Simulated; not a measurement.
All-electron atom: Bh in [Rn] 5f13 6d6 7s2 (not the ground configuration). Calculated with a radial shooting solver on a logarithmic mesh with Libxc functionals: Dirac Kohn-Sham, PBE, spin-unpolarised, spherical densities, finite nucleus; open shells fill j = l - 1/2 first; Fermi nuclear charge, rms radius 5.97 fm (estimated from 0.836 A^(1/3) + 0.57 fm).

Unscreened Slater integrals over Kohn-Sham orbitals (cm^-1). Large and small components are both included.

| integral | value |
|---|---|
| F0(6d5/2,6d5/2) | 90378 |
| F2(6d5/2,6d5/2) | 46251 |
| F4(6d5/2,6d5/2) | 30290 |
| F0(6d5/2,6d3/2) | 94409 |
| F2(6d5/2,6d3/2) | 48363 |
| G2(6d5/2,6d3/2) | 48112 |
| G4(6d5/2,6d3/2) | 31625 |
| F0(6d5/2,7s1/2) | 76898 |
| G2(6d5/2,7s1/2) | 30104 |
| F0(6d5/2,5f7/2) | 116650 |
| F2(6d5/2,5f7/2) | 31695 |
| F4(6d5/2,5f7/2) | 15329 |
| G1(6d5/2,5f7/2) | 11524 |
| G3(6d5/2,5f7/2) | 9852.2 |
| G5(6d5/2,5f7/2) | 7791.7 |
| F0(6d3/2,6d3/2) | 99020 |
| F2(6d3/2,6d3/2) | 51242 |
| F0(6d3/2,7s1/2) | 79092 |
| G2(6d3/2,7s1/2) | 27319 |
| F0(6d3/2,5f7/2) | 125940 |
| F2(6d3/2,5f7/2) | 37286 |
| G3(6d3/2,5f7/2) | 12656 |
| G5(6d3/2,5f7/2) | 9922.4 |
| F0(7s1/2,7s1/2) | 69600 |
| F0(7s1/2,5f7/2) | 89457 |
| G3(7s1/2,5f7/2) | 3624.6 |
| F0(5f7/2,5f7/2) | 239280 |
| F2(5f7/2,5f7/2) | 121080 |
| F4(5f7/2,5f7/2) | 80250 |
| F6(5f7/2,5f7/2) | 59432 |

Cost: the calculation behind this needed 0.25 s of wall time on one thread (processor not recorded).
